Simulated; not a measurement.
Reactions of C₃H₁₁BSi (`CCB(C)[SiH3]`).

Calculated with an electronic-structure code (gas phase, PBE0-D4/def2-TZVP geometries, no zero-point term in ΔE). CCSD(T)/CBS adds triple-zeta CCSD(T) − MP2 to the extrapolated MP2 energy (def2 sets, frozen cores). This one scheme is used for every species, atoms too. Functionals use def2-TZVPP. B3LYP here is the variant with VWN-RPA as its local correlation; programs differ in this. No spin–orbit coupling; open shells (•) take unrestricted orbitals. Spin–orbit coupling would lower the free atoms: a little for B, C, Si. One conformer a species, not always the lowest.

| reaction | B3LYP-D4 (kJ/mol) | HF/CBS(def2) (kJ/mol) | PBE-D4 (kJ/mol) | ωB97X-V (kJ/mol) |
| --- | --- | --- | --- | --- |
| `CCB(C)[SiH3]` → `CB(C)[SiH3]` + `[CH2]` (triplet) | 416 | 275 | 429 | 434 |
| `CCB(C)[SiH3]` + H₂ → `CBCC` + SiH₄ | -42 | -77 | -29 | -44 |
| `CCB(C)[SiH3]` → B• + 3 C• + 11 H• + Si• | 5851 | 4514 | 5893 | 5853 |
| `CCB(C)[SiH3]` + H–F → `CB(F)[SiH3]` + ethane | -153 | -175 | -144 | -152 |
| `CCB(C)[SiH3]` + H–F → `CCB(C)F` + SiH₄ | -183 | -212 | -166 | -184 |
| `CCB(C)[SiH3]` + NH₃ → `CB(N)[SiH3]` + ethane | -148 | -152 | -145 | -145 |
| `CCB(C)[SiH3]` → `CBCC` + `[SiH2]` | 212 | 185 | 228 | 225 |
| `CCB(C)[SiH3]` + CH₃NH₂ → `CNB(C)[SiH3]` + ethane | -157 | -150 | -155 | -152 |
| `CCB(C)[SiH3]` + `COB(O)F` → `COB(F)O[SiH3]` + `CBCC` | -110 | -142 | -86 | -109 |
| `CCB(C)[SiH3]` + `C=C=N` → `C=C=NC` + `CB(C)[SiH3]` | 6 | 3 | 7 | 9 |

Task: Give the CCSD(T)/CBS values in the same order. (Estimate.)

Result: the program gave: 425, -40, 5825, -141, -173, -142, 216, -153, -109, 12 kJ/mol.

Largest T1 diagnostic: 0.015, for `C=C=N`.

Wall-clock times of runs on species here (2 to 16 atoms): PBE-D4/def2-TZVPP single point (19 runs), 0.1 to 4.8 s each; B3LYP-D4/def2-TZVPP single point (19 runs), 0.1 to 8.5 s each; PBE0-D4/def2-TZVP relaxation (19 runs), 0.15 s to 2.1 min each; PBE0-D4/def2-TZVP vibrational analysis (18 runs), 0.15 s to 4.3 min each. They ran on 2 to 4 threads of various AMD EPYC, Arm Neoverse and Intel Xeon processors (where recorded). Some hosts were shared, and the program was a development build.
